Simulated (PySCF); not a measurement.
The PySCF input:
```python
from pyscf import gto, scf, dft, solvent

mol = gto.Mole()
mol.atom = '''
    N    -0.00300257   -0.00278217    1.30927041
    C     0.00324592    0.00300766   -1.41538575
    C     0.00158461    1.17076713    0.66910507
    C    -0.00464209   -1.17360018    0.66410906
    C    -0.00155375   -1.19967832   -0.71622101
    C     0.00482705    1.20271135   -0.71110135
    H     0.00572175    0.00530176   -2.49497163
    H     0.00261701    2.07147618    1.26547810
    H    -0.00840101   -2.07683562    1.25663777
    H    -0.00287879   -2.14464987   -1.23615694
    H     0.00852759    2.14988403   -1.22700500
    H    -0.00533904   -0.00494713    2.32808872
'''
mol.basis = '6-31g'
mol.charge = 1
mol.verbose = 4
mol.build()

mf = dft.RKS(mol)
mf.xc = 'pbe'
mf = mf.PCM()
mf.with_solvent.method = 'IEF-PCM'
mf.with_solvent.eps = 78.3553
mf.with_solvent.lebedev_order = 41
mf.kernel()
```

### Question
Predict the Mulliken (on the basis functions themselves) charges in atom order from PySCF with PBE/6-31G, IEF-PCM(water).

### Answer
N1 -0.60, C2 -0.07, C3 0.17, C4 0.17, C5 -0.16, C6 -0.16, H7 0.23, H8 0.27, H9 0.27, H10 0.23, H11 0.23, H12 0.44

### Question
What is the computed HOMO energy (PBE/6-31G, IEF-PCM(water))?

### Answer
-7.75 eV

### Question
What is the computed number of basis functions (PBE/6-31G, IEF-PCM(water))?

### Answer
66

### Question
Give the nuclear repulsion energy at the level PBE/6-31G, IEF-PCM(water).

### Answer
217.2715 Eh
